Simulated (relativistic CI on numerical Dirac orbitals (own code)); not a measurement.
## Slater and spin-orbit integrals, Og44+

Method of calculation: Dirac-Coulomb-Breit CI, separate exchange-only KLI orbitals for each configuration, model QED (radiative potential, 1s self-energy scaled to tabulated hydrogen-like ionisation energies up to Z = 110 and extrapolated), unscaled Slater integrals (own radial code, finite nucleus).

Slater integrals F^k, G^k are unscaled and averaged over j, outside the closed core [Kr] 4d10 4f14; ζ comes from projecting the Hamiltonian with its Breit term on Σ l·s of the shell.

- 5s2 5p6 5d6: F^2(5d,5d) = 215020, F^4(5d,5d) = 149140, ζ(5d) = 173820 cm⁻¹; <r>(5d) = 0.4781, <r^2>(5d) = 0.2576 (bohr units).
- 5s2 5p6 5d5 5f: F^2(5d,5d) = 215020, F^4(5d,5d) = 149140, ζ(5d) = 174050, F^2(5d,5f) = 208500, F^4(5d,5f) = 143180, G^1(5d,5f) = 254640, G^3(5d,5f) = 165540, G^5(5d,5f) = 121980, ζ(5f) = 33842 cm⁻¹; <r>(5d) = 0.4781, <r^2>(5d) = 0.2576, <r>(5f) = 0.4944, <r^2>(5f) = 0.2775 (bohr units).
- 5s2 5p5 5d7: ζ(5p) = 1.9221e+06, F^2(5d,5d) = 215100, F^4(5d,5d) = 149190, F^2(5p,5d) = 220270, G^1(5p,5d) = 264820, G^3(5p,5d) = 170110, ζ(5d) = 174530 cm⁻¹; <r>(5p) = 0.4386, <r^2>(5p) = 0.2168, <r>(5d) = 0.4779, <r^2>(5d) = 0.2574 (bohr units).

(1) Give the Racah parameters of the d shell in 5s2 5p6 5d6.

Averages of the first 10 configurations, taken without configuration mixing, which lowers the lowest level and can move excited configurations by several eV; other configurations of the list can lie among them:

```tsv
Configuration	Parity	States	Average energy above the lowest level (eV)
5s2 5p6 5d6	even	210	90.3
5s2 5p6 5d5 5f	odd	3528	357.4
5s2 5p5 5d7	odd	720	441.0
5s2 5p6 5d5 5g	even	4536	607.3
5s2 5p4 5d8	even	675	794.9
5s2 5p6 5d5 6s	even	504	423.6
5s 5p6 5d7	even	240	812.6
5s2 5p6 5d4 5f 6s	odd	5880	692.0
5s2 5p6 5d4 6s2	even	210	761.3
5s2 5p6 5d5 6p	odd	1512	591.2
```

Answers

(1) B = F²/49 − 5F⁴/441 = 2697 cm⁻¹ and C = 35F⁴/441 = 11837 cm⁻¹.

Run time: the run behind this took 2.4 s of wall time on one thread (processor not recorded).
